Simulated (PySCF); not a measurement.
A GIAO shielding run with PySCF (density fitting, non-relativistic, gas phase) on `C1C[C@H](C(F)F)C[SiH2]1`, C₅H₁₀F₂Si:

```
$ OMP_NUM_THREADS=1 python probes_run.py task.json out

{"job": {"kind": "nmr", "xc": "PBE0", "basis": "pcSseg-1"}, "charge": 0, "multiplicity": 1}
F      2.615812    -0.377248     1.538470
C      2.114732     0.157472     0.395732
F      2.674502     1.390976     0.290984
C      0.598073     0.239567     0.446664
C      0.029514     0.878155    -0.822223
C     -1.495911     0.782985    -0.746731
Si    -1.839044    -0.917008     0.049208
C     -0.026990    -1.148382     0.602672
H      2.489327    -0.448052    -0.445018
H      0.332473     0.859701     1.309258
H      0.390199     0.320216    -1.690195
H      0.367433     1.911053    -0.923283
H     -1.879570     1.586266    -0.117254
H     -1.938862     0.917770    -1.730981
H     -2.255425    -1.939895    -0.912146
H     -2.770821    -0.839662     1.175305
H      0.095802    -1.514961     1.619264
H      0.489998    -1.852638    -0.051381
```

Hardware: 1 thread of an Arm Neoverse V2, shared host. The job also computes population analyses, field gradients, ring-centre shieldings.

Q: How large is the calculation?

A: 72 electrons, 193 basis functions and 1022 auxiliary functions.

Q: How long does it take, and how much memory does it need?

A: 24 s of wall time, with 14 SCF cycles and 4 response iterations; peak memory 0.85 GiB. Times on a shared host scatter by some tens of per cent.
